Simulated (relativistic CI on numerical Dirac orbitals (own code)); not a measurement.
Line list: Forbidden lines, Mt XIX

Computed by Dirac-Coulomb-Breit CI, KLI orbitals optimised for each configuration, model QED (radiative potential, 1s self-energy scaled to tabulated hydrogen-like ionisation energies), unscaled Slater integrals (own radial code, finite nucleus).

Configuration list (outside the closed core [Xe] 4f14 5d10): 5f⁵6s²6p⁶, 5f⁷6p⁶, 5f⁶6s6p⁶, 5f⁶6s²6p⁵, 5f⁷6s6p⁵, 5f³6s²6p⁶6d², 5f⁴6s²6p⁶7s, 5f⁵6s6p⁶7s, 5f³6s²6p⁶7s², 5f⁴6s²6p⁶8s, 5f⁵6p⁶7s². Levels of other configurations are missing.

| λ vac (nm) | Lower | Upper | Type | A (s⁻¹) | log gf |
| --- | --- | --- | --- | --- | --- |
| 175.78 | 5f⁶6s²6p⁵ ⁴D°3/2 [1] | 5f⁶6s²6p⁵ ⁴F°5/2 [10] | M1 | 1.11e+02 | -6.51 |
| 178.56 | 5f⁶6s²6p⁵ ⁴D°3/2 [1] | 5f⁶6s²6p⁵ ⁶F°1/2 [9] | M1 | 3.48e+02 | -6.48 |
| 182.29 | 5f⁶6s²6p⁵ ⁶D°5/2 [2] | 5f⁶6s²6p⁵ ⁴F°7/2 [24] | M1 | 1.83e+03 | -5.14 |
| 199.02 | 5f⁶6s²6p⁵ ⁶D°1/2 [3] | 5f⁶6s²6p⁵ ⁴D°1/2 [26] | M1 | 3.05e+03 | -5.44 |
| 200.45 | 5f⁶6s²6p⁵ ⁶D°5/2 [2] | 5f⁶6s²6p⁵ ⁴G°7/2 [20] | M1 | 1.91e+02 | -6.04 |
| 203.79 | 5f⁶6s²6p⁵ ⁶D°5/2 [2] | 5f⁶6s²6p⁵ ⁸D°3/2 [18] | M1 | 3.31e+03 | -5.08 |
| 204.12 | 5f⁶6s²6p⁵ ⁸F°7/2 [5] | 5f⁶6s²6p⁵ ⁸F°5/2 [32] | M1 | 1.24e+03 | -5.33 |
| 217.99 | 5f⁶6s²6p⁵ ⁴F°3/2 [4] | 5f⁶6s²6p⁵ ⁴D°1/2 [26] | M1 | 5.34e+02 | -6.12 |
| 232.61 | 5f⁶6s²6p⁵ ⁶D°1/2 [3] | 5f⁶6s²6p⁵ ⁸D°3/2 [18] | M1 | 5.61e+02 | -5.74 |
| 233.02 | 5f⁶6s²6p⁵ ⁸F°7/2 [5] | 5f⁶6s²6p⁵ ⁸F°9/2 [29] | M1 | 8.60e+02 | -5.16 |
| 235.67 | 5f⁶6s²6p⁵ ⁸F°7/2 [5] | 5f⁶6s²6p⁵ ⁴H°7/2 [28] | M1 | 1.65e+02 | -5.96 |
| 244.42 | 5f⁶6s²6p⁵ ⁶D°5/2 [2] | 5f⁶6s²6p⁵ ⁶G°7/2 [15] | M1 | 1.63e+02 | -5.93 |
| 255.50 | 5f⁶6s²6p⁵ ⁸F°7/2 [5] | 5f⁶6s²6p⁵ ⁴F°7/2 [24] | M1 | 3.68e+02 | -5.54 |
| 258.95 | 5f⁶6s²6p⁵ ⁴F°3/2 [4] | 5f⁶6s²6p⁵ ⁸D°3/2 [18] | M1 | 1.28e+03 | -5.29 |
| 262.48 | 5f⁶6s²6p⁵ ⁴D°3/2 [1] | 5f⁶6s²6p⁵ ⁴F°3/2 [4] | M1 | 2.02e+03 | -5.08 |
| 264.78 | 5f⁶6s²6p⁵ ⁸F°9/2 [6] | 5f⁶6s²6p⁵ ⁸F°11/2 [30] | M1 | 2.25e+02 | -5.55 |
| 286.44 | 5f⁶6s²6p⁵ ⁸F°9/2 [6] | 5f⁶6s²6p⁵ ⁸F°9/2 [29] | M1 | 7.06e+02 | -5.06 |
| 296.51 | 5f⁶6s²6p⁵ ⁴D°3/2 [1] | 5f⁶6s²6p⁵ ⁶D°1/2 [3] | M1 | 2.12e+03 | -5.25 |
| 300.49 | 5f⁶6s²6p⁵ ⁸F°11/2 [8] | 5f⁶6s²6p⁵ ⁸F°11/2 [30] | M1 | 9.43e+02 | -4.81 |
| 317.75 | 5f⁶6s²6p⁵ ⁸F°9/2 [6] | 5f⁶6s²6p⁵ ⁶G°11/2 [25] | M1 | 1.16e+02 | -5.68 |
| 320.91 | 5f⁶6s²6p⁵ ⁶D°5/2 [2] | 5f⁶6s²6p⁵ ⁶D°3/2 [11] | M1 | 3.37e+02 | -5.68 |
| 328.80 | 5f⁶6s²6p⁵ ⁶G°13/2 [7] | 5f⁶6s²6p⁵ ⁶G°13/2 [27] | M1 | 7.63e+02 | -4.76 |
| 341.32 | 5f⁶6s²6p⁵ ⁴I°15/2 [12] | 5f⁶6s²6p⁵ ⁸G°15/2 [31] | M1 | 1.03e+03 | -4.54 |
| 341.94 | 5f⁶6s²6p⁵ ⁶D°5/2 [2] | 5f⁶6s²6p⁵ ⁴F°5/2 [10] | M1 | 2.72e+02 | -5.54 |
| 361.72 | 5f⁶6s²6p⁵ ⁴D°3/2 [1] | 5f⁶6s²6p⁵ ⁶D°5/2 [2] | M1 | 9.60e+02 | -4.95 |
| 398.70 | 5f⁶6s²6p⁵ ⁶D°1/2 [3] | 5f⁶6s²6p⁵ ⁶D°3/2 [11] | M1 | 4.52e+02 | -5.37 |
| 455.32 | 5f⁶6s²6p⁵ ⁶G°13/2 [7] | 5f⁶6s²6p⁵ ⁸G°13/2 [19] | M1 | 2.00e+02 | -5.06 |
| 473.54 | 5f⁶6s²6p⁵ ⁸F°11/2 [8] | 5f⁶6s²6p⁵ ⁸G°13/2 [19] | M1 | 1.41e+02 | -5.18 |
| 532.13 | 5f⁶6s²6p⁵ ⁴F°3/2 [4] | 5f⁶6s²6p⁵ ⁴F°5/2 [10] | M1 | 2.66e+02 | -5.17 |
| 636.13 | 5f⁶6s²6p⁵ ⁶D°5/2 [2] | 5f⁶6s²6p⁵ ⁸F°7/2 [5] | M1 | 2.24e+02 | -4.96 |

Terms are leading LS components. Brackets give the number of a level in order of energy, since labels repeat. The list gives strong lines, with weight on those to low levels, among the lowest 400 of 9669 levels, so that lines to higher ones, which can be the strongest, are missing. Levels whose partners in the same complex of configurations lie outside the list can be far off, and so can their lines. Rates are taken at the computed energies, electric ones in the length gauge.

At this charge energies of transitions that change n are usually good to better than 1 %, and those within a shell (Δn = 0) to a few per cent. Terms inside the open d or f shell come out 10 to 20 % too wide with unscaled integrals. The computed lowest level isn't the tabulated ground level, which NIST ASD gives as 5f5 6H°5/2.

LS names give the leading component of a level, which can be under half, so a name can repeat, a term be missing and a line seem to break the LS rules.

Timing: the run behind this took 19 s (wall time) on one thread (processor not recorded).
